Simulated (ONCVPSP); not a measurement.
**Tm: what ONCVPSP 4.0.1 does with a changed input**

Command:

```bash
oncvpsp.x < Tm.dat > Tm.out
```

Input:

```
# ATOM AND REFERENCE CONFIGURATION
# atsym  z   nc   nv     iexc    psfile
  Tm 69.00    9    5  -116133      upf
#
#   n    l    f
    1    0    2.00
    2    0    2.00
    2    1    6.00
    3    0    2.00
    3    1    6.00
    3    2   10.00
    4    0    2.00
    4    1    6.00
    4    2   10.00
    4    3   13.00
    5    0    2.00
    5    1    6.00
    6    0    1.00
    6    1    1.00
#
# PSEUDOPOTENTIAL AND OPTIMIZATION
# lmax
    3
#
#   l,   rc,      ep,       ncon, nbas, qcut
    0    1.80    0.00    5    9    5.70
    1    1.90    0.00    3    7    8.30
    2    1.70    0.21    4    7    6.40
    3    0.80    0.00    5    9   23.60
#
# LOCAL POTENTIAL
# lloc, lpopt,  rc(5),   dvloc0
    4    4    0.80    0.00
#
# VANDERBILT-KLEINMAN-BYLANDER PROJECTORs
# l, nproj, debl
    0    2    1.90
    1    3    0.70
    2    2    0.60
    3    2    2.90
#
# MODEL CORE CHARGE
# icmod, fcfact, rcfact
    5    0.70    0.00
#
# LOG DERIVATIVE ANALYSIS
# epsh1, epsh2, depsh
   -4.00    5.00    0.02
#
# OUTPUT GRID
# rlmax, drl
    6.00    0.01
#
# TEST CONFIGURATIONS
# ncnf
    4
# nvcnf
#   n    l    f
    5
    4    3   13.00
    5    0    2.00
    5    1    6.00
    6    0    2.00
    6    1    0.00
#
    5
    4    3   13.00
    5    0    2.00
    5    1    6.00
    6    0    1.00
    6    1    0.00
#
    5
    4    3   13.00
    5    0    2.00
    5    1    6.00
    6    0    0.00
    6    1    0.00
#
    5
    4    3   12.00
    5    0    2.00
    5    1    6.00
    6    0    0.00
    6    1    0.00
#
```

This is an input that runs to its end, with one change: model core set to icmod 5, fcfact 0.70, rcfact 0.00. The unchanged file is no sound one. Note: ghosts flagged at negative energy: s at -93.1 eV; GHOST(+) flagged for p at 242.7 eV. A true bound ghost makes a file unfit for plane-wave use.

Q: How does the run end?

A: The program refuses the input: "test_data: must have 0<= icmod <=4".

```
ONCVPSP  (Optimized Norm-Conservinng Vanderbilt PSeudopotential)
scalar-relativistic version 4.0.1

test_data: must have 0<= icmod <=4
ERROR: test_data found   1 ERROR; stopping
```
